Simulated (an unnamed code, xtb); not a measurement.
One start relaxed at several levels (xtb for GFN2-xTB, else the unnamed code in def2-TZVP with def2 ECPs; correlated levels with the program's default frozen cores; the unnamed code runs restricted): TeH2, start shape: bent 150.

```xyz
3

Te    -0.0943    -0.2000    -0.2105
H     -0.0430     1.3574    -1.0489
H      0.1374    -1.1574     1.2595
```
Charge 0, spin multiplicity 1.

Bonds are judged by distance (1.2 times the sum of covalent radii, 1.32 for bridging hydrogen, 1.5 where pieces are held stiffly; atoms across a flat four-ring of two O, N, S or halogen bridges, and doubly bridged s-block atoms, are not joined).

| level | first stationary point | lowering from it (kcal/mol) | final structure | point group | Te–H bonds (Å) | lowest mode (cm⁻¹) | rough cost (core-s, shared machine) |
|---|---|---|---|---|---|---|---|
| GFN2-xTB | minimum | 0.0 | same bonds, bent, 88° | C2v | 1.641 | 915 | - |
| HF | minimum | 0.0 | same bonds, bent, 92° | C2v | 1.643 | 982 | 10 |
| MP2 | minimum | 0.0 | same bonds, bent, 90° | C2v | 1.639 | 916 | 10 |
| CCSD(T) | minimum | 0.0 | same bonds, bent, 90° | C2v | 1.651 | 901 | 100 |

CCSD(T): Frozen orbitals beyond the core potentials: 4.
